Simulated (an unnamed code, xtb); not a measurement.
System: SbF3, charge 0, multiplicity 3 (an excited triplet state, planar at this geometry; the ground state is the pyramidal closed-shell singlet). 
Geometry from a B3LYP-D3(BJ)/def2-TZVP (unnamed code) optimisation:
```xyz
4

Sb     0.0798     0.0639     0.0272
F     -1.3620    -1.0901    -0.4643
F     -0.7420     1.8500     0.1777
F      1.6519    -1.1218     0.1325
```
Charge 0, spin multiplicity 3.

Harmonic wavenumbers from GFN2-xTB (xtb, at its own minimum), cm⁻¹: 15, 41, 128, 226, 310, 361.

Task: Give the harmonic wavenumbers at B3LYP-D3(BJ)/def2-TZVP (unnamed code, finite differences of forces, unscaled).

Result: 49, 152, 196, 496, 500, 611 cm⁻¹. Zero-point energy 2.9 kcal/mol.

Task: From these and the geometry, give the ideal-gas thermochemistry at 298.15 K and 1 atm (rigid rotor, harmonic oscillator).

Result: Point group C2v, rotational symmetry number 2. Rotational constants 6.556, 3.653, 2.346 GHz. S(trans) 41.45, S(rot) 24.77, S(vib) 11.43, S(elec, spin only) 2.18, S 79.8 cal/(mol K). H(298) - H(0) 4.03 kcal/mol; G - E(el) -16.9 kcal/mol.
